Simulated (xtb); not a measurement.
NO, charge +1, singlet, from a rough starting geometry (a state made from the parent by changing its charge).

The xtb input:
```
$ xtb mol.xyz --gfn 2 --chrg 1 --opt vtight --json

# file mol.xyz
2

N      0.08529327     0.02368450    -0.53852788
O     -0.06379462     0.03873798     0.51137436
```

Task: What does this run give for the HOMO-LUMO gap, total energy at the end of the optimisation?

Result: 
```json
{
  "HOMO-LUMO gap": "4.85 eV",
  "total_energy_at_the_end_of_the_optimisation": "-6.2930 Eh"
}
```
